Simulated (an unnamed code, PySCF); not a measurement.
Reaction 2 R1 → P1, each structure at its B3LYP-D3(BJ)/def2-SVP stationary point, reached from a drawn start (curvature not checked).
R1: C9H12 (SMILES CCc1ccc(C)cc1), charge 0, multiplicity 1.
P1, C18H24 (SMILES CCc1ccc(C)cc1.CCc1ccc(C)cc1) (charge 0, multiplicity 1):
| atom | x (Å) | y (Å) | z (Å) |
|---|---|---|---|
| C | 3.6029 | -1.4998 | -1.5545 |
| C | 2.6293 | -0.6431 | -0.7350 |
| C | 1.1851 | -1.0126 | -0.9720 |
| C | 0.5534 | -1.9972 | -0.2012 |
| C | -0.7709 | -2.3645 | -0.4424 |
| C | -1.5145 | -1.7616 | -1.4665 |
| C | -2.9411 | -2.1679 | -1.7371 |
| C | -0.8830 | -0.7754 | -2.2372 |
| C | 0.4413 | -0.4094 | -1.9945 |
| H | 4.6493 | -1.2109 | -1.3640 |
| H | 3.4928 | -2.5676 | -1.3063 |
| H | 3.4099 | -1.3920 | -2.6339 |
| H | 2.8583 | -0.7448 | 0.3379 |
| H | 2.7761 | 0.4213 | -0.9789 |
| H | 1.1040 | -2.4719 | 0.6157 |
| H | -1.2416 | -3.1268 | 0.1852 |
| H | -3.4432 | -2.5126 | -0.8202 |
| H | -3.5266 | -1.3331 | -2.1519 |
| H | -2.9898 | -2.9951 | -2.4668 |
| H | -1.4426 | -0.2766 | -3.0338 |
| H | 0.9032 | 0.3753 | -2.6002 |
| C | -3.6029 | 1.4998 | 1.5545 |
| C | -2.6293 | 0.6431 | 0.7350 |
| C | -1.1851 | 1.0126 | 0.9720 |
| C | -0.5534 | 1.9972 | 0.2012 |
| C | 0.7709 | 2.3645 | 0.4424 |
| C | 1.5145 | 1.7616 | 1.4665 |
| C | 2.9411 | 2.1679 | 1.7371 |
| C | 0.8830 | 0.7754 | 2.2372 |
| C | -0.4413 | 0.4094 | 1.9945 |
| H | -4.6493 | 1.2109 | 1.3640 |
| H | -3.4928 | 2.5676 | 1.3063 |
| H | -3.4099 | 1.3920 | 2.6339 |
| H | -2.8583 | 0.7448 | -0.3379 |
| H | -2.7761 | -0.4213 | 0.9789 |
| H | -1.1040 | 2.4719 | -0.6157 |
| H | 1.2416 | 3.1268 | -0.1852 |
| H | 3.4432 | 2.5126 | 0.8202 |
| H | 3.5266 | 1.3331 | 2.1519 |
| H | 2.9898 | 2.9951 | 2.4668 |
| H | 1.4426 | 0.2766 | 3.0338 |
| H | -0.9032 | -0.3753 | 2.6002 |

P less R. No zero-point or thermal terms. One arrangement of each flexible species, with no search for the lowest. No counterpoise correction.

Run with the unnamed code (Gaussian basis) for Hartree–Fock, density functionals and correlated methods; PySCF for the D3/D4 terms. No computed number here is a measurement.

Total energies in hartree:

| structure | PBE/def2-TZVPP | B3LYP-D3(BJ)/def2-TZVPP | wB97M-V/def2-TZVPP |
|---|---|---|---|
| R1 | -349.841138 | -350.366309 | -350.149698 |
| P1 | -699.678033 | -700.742494 | -700.309465 |

Task: Work out the reaction energy at each level in kJ/mol (1 hartree = 2625.49964 kJ/mol), and say how far PBE/def2-TZVPP lies from wB97M-V/def2-TZVPP.

Result: 
- PBE/def2-TZVPP: (-699.678033) − 2 × (-349.841138) = 0.004243 hartree = 11.1 kJ/mol
- B3LYP-D3(BJ)/def2-TZVPP: (-700.742494) − 2 × (-350.366309) = -0.009876 hartree = -25.9 kJ/mol
- wB97M-V/def2-TZVPP: (-700.309465) − 2 × (-350.149698) = -0.010069 hartree = -26.4 kJ/mol
PBE/def2-TZVPP less wB97M-V/def2-TZVPP: 37.5 kJ/mol, and the two differ in sign. wB97M-V/def2-TZVPP is the level counted from, a functional with errors of its own; no coupled-cluster or measured value stands here.

The unnamed code is a first-principles code.
